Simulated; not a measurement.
F I, 9 electrons, occupied as 1s1 2s2 2p6 (not the ground configuration).

Calculated with a radial shooting solver on a logarithmic mesh with Libxc functionals: Dirac Kohn-Sham, PBE, spin-unpolarised, spherical densities, finite nucleus; Fermi nuclear charge, rms radius 2.8976 fm.

Energy parts (eV):
total: -2029.103
kinetic: 2025.194
electron-nucleus: -5040.239
Hartree: 1217.548
exchange-correlation: -231.606

Orbitals (lengths in bohr, moments of r in powers of bohr; <r^-3> diverges for s and p1/2):
orbital  occ.  eigenvalue (eV)  <r^-3>
1s1/2       1        -730.8411       -
2s1/2       2         -32.4802       -
2p1/2       2         -13.8817       -
2p3/2       4         -13.7874   10.78

The highest occupied level is 2p3/2 at -13.787 eV. Summed over all electrons, <r^2> = 9.911 bohr^2, which gives a Langevin (diamagnetic) susceptibility term of -7.85 x 10^-6 cm^3/mol. The electron density at the nucleus is 261.8 e/bohr^3.

Timing: the calculation behind this took 0.06 s of wall time on one thread (processor not recorded).
